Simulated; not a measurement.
C2H5InOS (`O/C=[C](\S)[InH2]`), 10 atoms. Charge 0, multiplicity 1. Correlated methods include outer-core shells of In, which these sets cover unevenly. In: def2 effective core potential. All runs use 4 threads of an Intel Xeon Platinum 8259CL on a shared host. Correlated methods freeze the cores.

(1) Give the basis size and wall time and peak host memory of each of these runs. RKS B3LYP-D4/def2-TZVPP energy and forces; RKS PBE0-D4/def2-SVP energy; RHF-CCSD(T)/def2-TZVPP energy; direct RPA on PBE orbitals/def2-TZVPP energy; RHF-MP2/def2-QZVPP energy; RKS ωB97M-V/def2-SVP energy; RKS ωB97M-V/def2-QZVPP energy; RHF-CCSD(T)/def2-SVP energy; RKS PBE0-D4/def2-TZVP frequencies; RKS PBE0-D4/def2-TZVP relaxation (16 steps); RKS ωB97X-V/def2-TZVPP energy; RKS r2SCAN0-D4/def2-TZVPP energy. (An estimate is asked.)

Answers

(1) Computed: Other jobs shared the machine, so times are rough.

| level | job | functions | wall time | peak host memory (GiB) |
| --- | --- | --- | --- | --- |
| RKS PBE0-D4/def2-SVP | energy | 111 | 1.6 s | 0.49 |
| RKS ωB97M-V/def2-SVP | energy | 111 | 5 s | 0.49 |
| RKS r2SCAN0-D4/def2-TZVPP | energy | 255 | 5.5 s | 0.77 |
| direct RPA on PBE orbitals/def2-TZVPP | energy | 255 | 7 s | 0.71 |
| RKS B3LYP-D4/def2-TZVPP | energy and forces | 255 | 7.5 s | 0.82 |
| RHF-CCSD(T)/def2-SVP | energy | 111 | 7.5 s | 0.61 |
| RKS ωB97X-V/def2-TZVPP | energy | 255 | 9.5 s | 0.9 |
| RKS ωB97M-V/def2-QZVPP | energy | 473 | 21 s | 2.2 |
| RHF-MP2/def2-QZVPP | energy | 473 | 23 s | 3 |
| RKS PBE0-D4/def2-TZVP | relaxation (16 steps) | 210 | 92 s | 0.66 |
| RHF-CCSD(T)/def2-TZVPP | energy | 255 | 2.5 min | 6.2 |
| RKS PBE0-D4/def2-TZVP | frequencies | 210 | 3.5 min | 0.66 |

B3LYP here is the variant with VWN-RPA as its local correlation; programs differ in this.
